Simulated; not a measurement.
Species: Tl3+. Configuration: [Kr] 4d10 4f14 5s1.75 5p6 5d10 6p0.25 (fractional occupations, a model configuration). Calculated with a radial shooting solver on a logarithmic mesh with Libxc functionals: Dirac Kohn-Sham, BLYP, spin-unpolarised, spherical densities, point nucleus; open shells fill j = l - 1/2 first.

Normalised radial functions P(r) = r R(r) (large component), r in bohr:

```
   r/bohr * 6p1/2, o 6p3/2 (the largest magnitude, 0.702, reaches the edge; | marks zero, & curves that meet)
 0.002421                             &
 0.003281                             o*
 0.004447                             o*
 0.006027                             |&
 0.008168                             |o*
  0.01107                             |o*
    0.015                             | o*
  0.02033                             |  o*
  0.02734                             |   &
  0.03705                             |   &
  0.05021                             | *o
  0.06805                            *|o
  0.09223                         *o  |
    0.125                       &     |
   0.1694                         o*  |
   0.2296                             |  o *
   0.3087                             |       o*
   0.4183                             |  * o
   0.5669                    *   o    |
   0.7684               *o            |
    1.041                     o   *   |
    1.411                             |       o    *
    1.913                             |                      o  *
    2.592                             |                          &
    3.485                             |                *  o
    4.723                             |     * o
    6.401                             |*o
    8.675                             &
```

6p1/2: eigenvalue -27.093 eV, 4 radial nodes at r = 0.0642, 0.189, 0.453, 1.13 bohr, <r> = 2.52 bohr, 90 % of the charge inside 3.63 bohr. 6p3/2 (empty): eigenvalue -24.634 eV, 4 radial nodes at r = 0.0728, 0.207, 0.494, 1.24 bohr, <r> = 2.74 bohr, 90 % of the charge inside 3.92 bohr.

The run behind this took 0.18 s (wall time) on one thread (processor not recorded).
